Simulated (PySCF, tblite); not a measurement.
Isomers of C3H8FNO4S2, one GFN2-xTB conformer each. Single-point energies are computed at PBE0/pcSseg-1 (PySCF, gas phase, no added dispersion term), electronic only.

| SMILES | GFN2-xTB relative energy (kJ/mol) |
| --- | --- |
| CCN(S(C)(=O)=O)S(=O)(=O)F | 0.0 |
| CCS(=O)(=O)N(C)S(=O)(=O)F | 7.8 |

Conformers: `[CH3:1][CH2:2][N:3]([S:4]([CH3:5])(=[O:6])=[O:7])[S:8](=[O:9])(=[O:10])[F:11]` with C1–C2–N3–S4 -66°, C2–N3–S4–C5 -133°, C2–N3–S8–O9 171°; `[CH3:1][CH2:2][S:3](=[O:4])(=[O:5])[N:6]([CH3:7])[S:8](=[O:9])(=[O:10])[F:11]` with C1–C2–S3–O4 65°, C2–S3–N6–C7 139°, S3–N6–S8–O9 40°.

**Question.** What does PBE0/pcSseg-1 give for the same structures?

**Answer.** 
```tsv
SMILES	PBE0/pcSseg-1 E (Eh)	PBE0/pcSseg-1 (kJ/mol)	GFN2-xTB (kJ/mol)	point group
CCN(S(C)(=O)=O)S(=O)(=O)F	-1369.88930	0.0	0.0	C1
CCS(=O)(=O)N(C)S(=O)(=O)F	-1369.88787	3.8	7.8	C1
```

Both levels put the same isomer lowest. Neighbours about 10 kJ/mol apart or less (CCN(S(C)(=O)=O)S(=O)(=O)F and CCS(=O)(=O)N(C)S(=O)(=O)F) can change places with a better method, another conformer or zero-point energy.

**Question.** Which frontier levels, dipoles and rotational constants go with these structures?

**Answer.** 
```tsv
SMILES	HOMO (eV, PBE0/pcSseg-1)	LUMO (eV)	dipole (D)	A, B, C (MHz)
CCN(S(C)(=O)=O)S(=O)(=O)F	-9.18	0.23	3.42	1273, 891.8, 697.6
CCS(=O)(=O)N(C)S(=O)(=O)F	-9.20	0.22	3.51	1558, 710.1, 627.1
```

**Question.** What happens when harmonic zero-point energies from GFN2-xTB frequencies are added?

**Answer.** 
```csv
SMILES,ZPE (kJ/mol),electronic (kJ/mol),with ZPE (kJ/mol)
CCN(S(C)(=O)=O)S(=O)(=O)F,339.0,0.0,0.0
CCS(=O)(=O)N(C)S(=O)(=O)F,338.4,3.8,3.2
```

The zero-point energies span 0.6 kJ/mol. The order is unchanged.

Wall time of the runs with 19 atoms in the input: PBE0/pcSseg-1 NMR shielding in PySCF (2 runs), 53 to 56 s each. They ran on one thread of Arm Neoverse V1 or Arm Neoverse V2. The times give a sense of scale. The hosts were shared with other jobs, which can slow a run.
